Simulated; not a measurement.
**Molecular dynamics of AlFH3NSi**

The input (input.yaml):

```yaml
crystal:
  periodic: [false, false, false]
  atoms:
    - { symbol: F, position_ang: [-1.668229, -1.639088, 0.424256] }
    - { symbol: Si, position_ang: [-0.657803, -1.05914, -0.741527] }
    - { symbol: "N", position_ang: [0.813605, 0.042219, 0.269033] }
    - { symbol: Al, position_ang: [-0.284907, 1.262674, -0.360418] }
    - { symbol: H, position_ang: [0.894576, -1.164302, -0.543488] }
    - { symbol: H, position_ang: [1.497722, -0.291162, 0.939772] }
    - { symbol: H, position_ang: [-0.533864, 2.780702, -0.03323] }
basis:
  gaussian: { orbitals: def2-SVP }
hamiltonian:
  xc: pbe0
md:
  timestep: 0.5
  n_steps: 200
  ensemble: nve
  temperature: 100.0
  initial_velocities: maxwell_boltzmann
  seed: 11073
```

Command:

```bash
$ dft run input.yaml --threads 1 --pin off --max-ram 2048MiB --backend cpu --events-out ev --progress --plain --runs-dir out
```

It starts at the highest image of a converged band. Of that band: Neighbouring images differ by up to 1.3 eV, so the band resolves the path poorly. A vibrational analysis at the climbing image gives one clearly imaginary mode, 1487i cm⁻¹: a first-order saddle point.

Output, in part (one step line in 7, the closing report, with atoms numbered from 0):

```
md step     0: t =     0.00 fs  T =   100.0 K  F+E_penalty+E_count = -18710.46874865 eV  E_kin = 0.064630 eV  conserved = -18710.40411865 eV  (28 SCF iters)
md step     7: t =     3.50 fs  T =   110.2 K  F+E_penalty+E_count = -18710.47504652 eV  E_kin = 0.071231 eV  conserved = -18710.40381577 eV  (27 SCF iters)
md step    14: t =     7.00 fs  T =   369.7 K  F+E_penalty+E_count = -18710.64212703 eV  E_kin = 0.238922 eV  conserved = -18710.40320538 eV  (28 SCF iters)
md step    21: t =    10.50 fs  T =   858.8 K  F+E_penalty+E_count = -18710.96275105 eV  E_kin = 0.555038 eV  conserved = -18710.40771289 eV  (27 SCF iters)
md step    28: t =    14.00 fs  T =  1653.4 K  F+E_penalty+E_count = -18711.47899467 eV  E_kin = 1.068589 eV  conserved = -18710.41040595 eV  (27 SCF iters)
md step    35: t =    17.50 fs  T =  1286.7 K  F+E_penalty+E_count = -18711.23426858 eV  E_kin = 0.831606 eV  conserved = -18710.40266272 eV  (27 SCF iters)
md step    42: t =    21.00 fs  T =  1945.7 K  F+E_penalty+E_count = -18711.66477416 eV  E_kin = 1.257498 eV  conserved = -18710.40727580 eV  (29 SCF iters)
md step    49: t =    24.50 fs  T =  1770.7 K  F+E_penalty+E_count = -18711.55192852 eV  E_kin = 1.144390 eV  conserved = -18710.40753833 eV  (30 SCF iters)
md step    56: t =    28.00 fs  T =  1064.9 K  F+E_penalty+E_count = -18711.09168786 eV  E_kin = 0.688252 eV  conserved = -18710.40343588 eV  (29 SCF iters)
md step    63: t =    31.50 fs  T =   875.2 K  F+E_penalty+E_count = -18710.96698175 eV  E_kin = 0.565674 eV  conserved = -18710.40130822 eV  (29 SCF iters)
md step    70: t =    35.00 fs  T =   977.0 K  F+E_penalty+E_count = -18711.03697029 eV  E_kin = 0.631414 eV  conserved = -18710.40555663 eV  (31 SCF iters)
md step    77: t =    38.50 fs  T =   837.2 K  F+E_penalty+E_count = -18710.94606616 eV  E_kin = 0.541088 eV  conserved = -18710.40497779 eV  (30 SCF iters)
md step    84: t =    42.00 fs  T =   871.0 K  F+E_penalty+E_count = -18710.96387710 eV  E_kin = 0.562915 eV  conserved = -18710.40096223 eV  (27 SCF iters)
md step    91: t =    45.50 fs  T =  1134.9 K  F+E_penalty+E_count = -18711.13733490 eV  E_kin = 0.733490 eV  conserved = -18710.40384540 eV  (29 SCF iters)
md step    98: t =    49.00 fs  T =  1491.5 K  F+E_penalty+E_count = -18711.37203216 eV  E_kin = 0.963933 eV  conserved = -18710.40809893 eV  (26 SCF iters)
md step   105: t =    52.50 fs  T =  1464.0 K  F+E_penalty+E_count = -18711.35565178 eV  E_kin = 0.946207 eV  conserved = -18710.40944439 eV  (29 SCF iters)
md step   112: t =    56.00 fs  T =  1028.7 K  F+E_penalty+E_count = -18711.06852302 eV  E_kin = 0.664855 eV  conserved = -18710.40366776 eV  (30 SCF iters)
md step   119: t =    59.50 fs  T =  1388.7 K  F+E_penalty+E_count = -18711.30905629 eV  E_kin = 0.897519 eV  conserved = -18710.41153730 eV  (29 SCF iters)
md step   126: t =    63.00 fs  T =  1128.8 K  F+E_penalty+E_count = -18711.14002518 eV  E_kin = 0.729532 eV  conserved = -18710.41049323 eV  (30 SCF iters)
md step   133: t =    66.50 fs  T =   846.8 K  F+E_penalty+E_count = -18710.95069177 eV  E_kin = 0.547295 eV  conserved = -18710.40339642 eV  (30 SCF iters)
md step   140: t =    70.00 fs  T =  1356.9 K  F+E_penalty+E_count = -18711.28388476 eV  E_kin = 0.876975 eV  conserved = -18710.40690979 eV  (30 SCF iters)
md step   147: t =    73.50 fs  T =  1693.6 K  F+E_penalty+E_count = -18711.50116280 eV  E_kin = 1.094567 eV  conserved = -18710.40659593 eV  (29 SCF iters)
md step   154: t =    77.00 fs  T =  1483.7 K  F+E_penalty+E_count = -18711.36234115 eV  E_kin = 0.958886 eV  conserved = -18710.40345563 eV  (27 SCF iters)
md step   161: t =    80.50 fs  T =  1693.1 K  F+E_penalty+E_count = -18711.49649748 eV  E_kin = 1.094243 eV  conserved = -18710.40225435 eV  (29 SCF iters)
md step   168: t =    84.00 fs  T =  1760.9 K  F+E_penalty+E_count = -18711.54447383 eV  E_kin = 1.138078 eV  conserved = -18710.40639582 eV  (29 SCF iters)
md step   175: t =    87.50 fs  T =  1505.4 K  F+E_penalty+E_count = -18711.37888398 eV  E_kin = 0.972922 eV  conserved = -18710.40596165 eV  (29 SCF iters)
md step   182: t =    91.00 fs  T =  1300.5 K  F+E_penalty+E_count = -18711.24838133 eV  E_kin = 0.840521 eV  conserved = -18710.40786027 eV  (29 SCF iters)
md step   189: t =    94.50 fs  T =  1042.2 K  F+E_penalty+E_count = -18711.07937642 eV  E_kin = 0.673585 eV  conserved = -18710.40579132 eV  (29 SCF iters)
md step   196: t =    98.00 fs  T =  1062.6 K  F+E_penalty+E_count = -18711.09506801 eV  E_kin = 0.686742 eV  conserved = -18710.40832614 eV  (30 SCF iters)
md step   200: t =   100.00 fs  T =  1045.7 K  F+E_penalty+E_count = -18711.08193786 eV  E_kin = 0.675837 eV  conserved = -18710.40610098 eV  (29 SCF iters)
Total energy: -18711.08196366 eV, -687.6195793377 hartree
Atom 0 at    -1.451144    -1.428540     0.545640 Å, force    -0.866743    -0.110269     0.656461 eV/Å
Atom 1 at    -0.607731    -0.973139    -0.778866 Å, force     0.124448    -2.996047    -1.898842 eV/Å
Atom 2 at     0.746076    -0.465401     0.262721 Å, force    -4.471425    -0.913431     0.703046 eV/Å
Atom 3 at    -0.484457     1.280403    -0.462289 Å, force     0.332630     2.359218     0.858504 eV/Å
Atom 4 at     1.605236    -0.111676     0.259913 Å, force     5.027114     1.660878    -0.710381 eV/Å
Atom 5 at     0.434055    -0.425207     1.226340 Å, force    -0.045930    -0.291450     0.570609 eV/Å
Atom 6 at     0.612293     2.076883     0.443860 Å, force    -0.100095     0.291102    -0.179398 eV/Å
Dipole moment:     0.394005     0.319936     0.114753 e Å
```

All steps were run. The conserved energy stayed within 1.2 meV per atom of its start (net change -0.28 meV per atom), so the integration is sound. The system heated up, since it started high on the potential surface and ran downhill. A run of 0.1 ps of so small a system gives no equilibrium averages. The orbitals stay closed-shell, which can raise the energy where a bond breaks towards radicals; this wasn't checked here.

The step under study would form N3–H5 and break Si2–H5. These pairs go: N3–H5 1.46 → 0.93 Å, Si2–H5 1.57 → 2.59 Å. In the last frame they stand as after the step (other bonds may differ from the relaxed reactants and products). It ends as one piece, AlFH3NSi. Pairs count as bonded within 1.25 times the sum of covalent radii (0.12 Å more for H–H).

Last frame:

```xyz
7
Properties=species:S:1:pos:R:3
F -1.451 -1.429 0.546
Si -0.608 -0.973 -0.779
N 0.746 -0.465 0.263
Al -0.484 1.280 -0.462
H 1.605 -0.112 0.260
H 0.434 -0.425 1.226
H 0.612 2.077 0.444
```

Run time: 4.7 min on 1 thread of Intel(R) Xeon(R) 6975P-C (Granite Rapids), with other jobs on the host, peak memory 0.16 GiB.
